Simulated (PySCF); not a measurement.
Species: C2H9GeP.
Numbering: `[CH3:1][P:2]([CH3:3])[GeH3:4]` (hydrogens: H5, H6, H7 on C1; H8, H9, H10 on C3; H11, H12, H13 on Ge4)

A PySCF run (density fitting, gas phase, GFN2-xTB geometry) gave HOMO -6.75 eV, LUMO 0.26 eV, dipole 1.44 D and E = -2499.243 Eh.

Question: Which of these levels was it?
A. PBE0/pcSseg-1
B. CAM-B3LYP/def2-SVPD
C. revPBE/aug-pcSseg-1

Answer: A. It is PBE0/pcSseg-1. All candidates on this geometry:

```csv
level and settings,kind,basis functions,SCF cycles,E (Eh),HOMO (eV),LUMO (eV),dipole (D)
"revPBE/aug-pcSseg-1, start guess huckel, damping 0.3 at the start, DIIS from the seventh cycle",GGA,216,18,-2499.5015,-5.64,-0.83,1.44
PBE0/pcSseg-1,global hybrid,144,11,-2499.2428,-6.75,0.26,1.44
CAM-B3LYP/def2-SVPD,range-separated hybrid,174,10,-2499.6301,-7.96,0.91,1.42
```

The nearest other candidate, by the summed differences of HOMO and LUMO, is CAM-B3LYP/def2-SVPD: its HOMO differs by -1.21 eV and its LUMO by +0.65 eV. Cycle counts include a coarse-grid stage where the run had one.

Time and hardware: 3 timed runs behind this (inputs of 13 atoms) needed 28 to 52 s of wall time each, on one thread of Arm Neoverse V1 or Intel Xeon Platinum 8488C (where recorded). Some hosts were shared with other jobs.
